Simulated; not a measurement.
CH₅AlClN, closed shell: at the start structure of a reaction step.

Input (in.yaml):

```yaml
crystal:
  periodic: [false, false, false]
  atoms:
    - {symbol: Al, position_ang: [-1.055633, 0.441876, -1.143304]}
    - {symbol: N, position_ang: [-0.210492, -0.572053, 0.017140]}
    - {symbol: C, position_ang: [0.882465, -0.239916, 0.907845]}
    - {symbol: H, position_ang: [-2.228255, -0.122701, -2.022793]}
    - {symbol: Cl, position_ang: [-0.440418, 2.442777, -1.313978]}
    - {symbol: H, position_ang: [-0.496589, -1.536063, 0.108761]}
    - {symbol: H, position_ang: [1.159777, 0.807867, 0.778350]}
    - {symbol: H, position_ang: [0.613310, -0.379534, 1.960924]}
    - {symbol: H, position_ang: [1.775733, -0.842152, 0.707054]}
basis:
  gaussian: {orbitals: def2-TZVPP}
hamiltonian: {xc: pbe0, dispersion: d4}
output: {orbitals: {seedname: orbitals}}
```

Launched with

```bash
dft run in.yaml --threads 4 --pin off --events-out ev --progress --plain --max-ram 9574MiB
```

The run's output:

```
Functional definition: PBE0
  name "PBE0"
  cite "Adamo & Barone, J. Chem. Phys. 110, 6158 (1999) doi:10.1063/1.478522"
  cite "Perdew, Burke & Ernzerhof, Phys. Rev. Lett. 77, 3865 (1996) doi:10.1103/PhysRevLett.77.3865"
  parent pbe
  parameter a = 0.25
  parameter kappa = 0.804
  parameter beta = 0.06672455060314922
  exchange = (1 - a)*pbe_x(kappa = kappa, mu = beta*pi^2/3) + a*exact_x
  correlation = pbe_c(beta = beta)
1255 factors; their error is unknown
mean field evaluation 1: about -21713.7961 eV, gradient 6.3e1 eV
mean field evaluation 2: about -21692.4645 eV, gradient 1.1e2 eV
mean field evaluation 4: about -21721.9452 eV, gradient 6.3e0 eV
mean field evaluation 8: about -21722.0664 eV, gradient 3.5e-1 eV
mean field evaluation 16: about -21722.0666 eV, gradient 4.3e-5 eV
mean field -21722.06658021 eV, -798.2712230771 hartree, gradient 4.3e-5 eV, S^2 0.000000; 0 other end points of the search recorded, 0 dependent functions left out
reference -21722.06661385 eV, -798.2712243135 hartree; 24, 24 occupied and 192, 192 virtual orbitals, 1255 factors
Total energy: -21722.21283553 eV, -798.2765978612 hartree
```

The lines “mean field evaluation” count trial sets of orbitals through the whole run, from several starts and some on an approximate energy, so they need not fall steadily or lie above the final value.

Hardware: 4 CPU threads of an Intel Xeon, shared host. Wall time about 3.9 s.
